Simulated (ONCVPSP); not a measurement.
## Logarithmic derivatives: potassium (K), ONCV

| Quantity | Value |
| --- | --- |
| Element | potassium (K) |
| Generator | ONCVPSP 4.0.1 |
| Type | optimised norm-conserving Vanderbilt (ONCV) |
| Functional | PBEsol |
| Relativity | scalar-relativistic |
| Frozen core | [Ne] |
| Valence charge | 9 |
| Reference configuration | 3s2 3p6 4p1 |
| Partial waves | 3s: rc 1.15 bohr, ncon 4, nbas 8, qcut 6 1/bohr, 1 projector; 3p+4p: rc 2.95 bohr, ncon 4, nbas 7, qcut 5 1/bohr, 2 projectors; d scattering state at 0.12 Ha: rc 2.70 bohr, ncon 4, nbas 8, qcut 4.2 1/bohr, 2 projectors, debl 0.7 Ha |
| Local potential | polynomial inside 0.70 bohr (lpopt 5, dvloc0 0 Ha) |
| Core correction | Teter function, fcfact 3, rcfact 1.64 |

The phase is arctan(r·R′/R) of the radial function R(r), unwrapped; energies in Ha, scanned from -3 to 5 Ha. A pole is an energy at which the radial function vanishes at the test radius. The pseudo phase is shifted by a multiple of π to meet the all-electron one at the reference energy, and phase errors are pseudo minus all-electron; the curves can meet again beyond the range given. Levels narrower than the energy grid can be missing from the lists of poles.

Task: For each channel, where are the poles, and over which energies does the pseudopotential scatter like the atom?

Result:

```json
{"channel": "s", "radius (bohr)": "1.17", "reference energy (Ha)": "-1.35", "poles, all-electron": "3.34", "poles, pseudo": "-2.78, 3.50", "unbroken range about the reference energy with phases within 0.05 rad": "above -2.2", "phase error 1 Ha above the reference energy (rad)": "+0.004"}
{"channel": "p", "radius (bohr)": "2.99", "reference energy (Ha)": "-0.05", "poles, all-electron": "-0.69, 1.50, 4.88", "poles, pseudo": "-0.69, 1.52", "unbroken range about the reference energy with phases within 0.05 rad": "below 2.4", "phase error 1 Ha above the reference energy (rad)": "+0.002"}
{"channel": "d", "radius (bohr)": "2.73", "reference energy (Ha)": "0.12", "poles, all-electron": "0.34, 2.50", "poles, pseudo": "0.33, 3.19", "unbroken range about the reference energy with phases within 0.05 rad": "below 0.7", "phase error 1 Ha above the reference energy (rad)": "+0.139"}
```

Note: ghosts flagged at negative energy: s at -76.4 eV; GHOST(+) flagged for d at 19.7 eV. A true bound ghost makes a file unfit for plane-wave use.

Phases in the p channel:

```tsv
E (Ha)	all-electron	pseudo
-2.98	1.405	1.405
-2.54	1.386	1.386
-2.10	1.360	1.360
-1.66	1.319	1.319
-1.22	1.231	1.231
-0.78	-0.943	-0.943
-0.34	-1.965	-1.965
0.10	-2.751	-2.751
0.54	-4.252	-4.250
0.98	-4.573	-4.570
1.42	-4.696	-4.692
1.86	-4.789	-4.780
2.30	-4.924	-4.891
2.74	-5.503	-5.204
3.18	-7.415	-7.048
3.62	-7.686	-7.608
4.06	-7.772	-7.731
4.50	-7.821	-7.790
4.94	-7.859	-7.830
```

Time and hardware: the ONCVPSP run behind this took 2.9 s of wall time on one thread (processor not recorded).
